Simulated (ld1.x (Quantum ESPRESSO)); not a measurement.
An odd input for ld1.x (Quantum ESPRESSO) 7.5 (Yb (Z = 70))

Command:

```bash
ld1.x < Yb.in > Yb.out
```

Input:

```
&input
   title='Yb', zed=70., rel=1, dft='PZ', iswitch=3,
   config='[Xe] 4f13 5d1 6s2 6p0',
   nld=3, rlderiv=3.90, eminld=-6.0, emaxld=5.0, deld=0.02
 /
 &inputp
   pseudotype=5, lpaw=.true., tm=.true., lloc=-2, rcloc=1.80,
   nlcc=.true., new_core_ps=.true., rcore=0.95,
   which_augfun='PSQ', rmatch_augfun_nc=.true.,
   file_pseudopw='Yb.UPF', file_wfcaegen='ae.wfc', file_wfcncgen='nc.wfc', file_beta='beta', file_chi='chi', file_wfcusgen='us.wfc'
 /
6
5S  1  0   2.00   0.00  1.55  1.90  0.0
6S  2  0   2.00   0.00  1.55  1.90  0.0
5P  2  1   6.00   0.00  2.15  2.60  0.0
6P  3  1   0.00   0.00  2.15  2.60  0.0
5D  3  2   1.00   0.00  3.10  3.60  0.0
5D  3  2   0.00   0.25  3.10  3.60  0.0
 &test
   configts(1)='5s2 5p6 5d1 6s2 6p0'
 /
```

Output:

```
Program LD1 v.7.5

 %%%%%%%%%%%%%%%%%%%%%%%%%%%%%%%%%%%%%%%%%%%%%%%%%%%%%%%%%%%%%%%%%%%%%%%%%%%%%%
     Error in routine ld1_readin (1):
     specify correct pseudotype
 %%%%%%%%%%%%%%%%%%%%%%%%%%%%%%%%%%%%%%%%%%%%%%%%%%%%%%%%%%%%%%%%%%%%%%%%%%%%%%

     stopping ...
```

**Question.** This input was made by a single change from one that runs to its end. What was changed?

**Answer.** The change: pseudotype changed from 3 to 5. The program refuses the input: "ld1_readin: specify correct pseudotype".
